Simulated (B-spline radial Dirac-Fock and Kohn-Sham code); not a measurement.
**The Lr atom: differential elastic cross section for electrons at 3.01 keV**

Model: relativistic (Dirac) partial waves in the static field of the Dirac-Fock atom with Furness-McCarthy exchange, without polarisation or absorption potentials. Program: a radial atomic solver.

```csv
θ (°),dσ/dΩ (a₀²/sr),Sherman function
0,552,0.000
10,9.61,-0.001
20,1.38,0.017
30,0.487,-0.006
40,0.224,-0.080
50,0.139,-0.028
60,0.0985,0.140
70,0.0614,0.233
80,0.0320,0.016
90,0.0277,-0.420
100,0.0494,-0.228
110,0.0702,-0.007
120,0.0589,0.165
130,0.0199,0.478
140,0.00520,-0.457
150,0.0745,-0.237
160,0.231,-0.108
170,0.399,-0.045
180,0.471,0.000
```

Task: What integrated cross sections go with this distribution?

Result: The total elastic cross section is 7.79 a₀², the first transport cross section 1.01 a₀² and the second, weighted with (3/2) sin²θ, 1.06 a₀². The mean deflection is ⟨1 − cos θ⟩ = 0.130, and 5.5 % of the collisions scatter beyond 90°.

On this grid of angles the cross section has minima near 90°, 140°.

Values without a named source are computed, but for edge energies of neutral atoms, which are taken from tables.
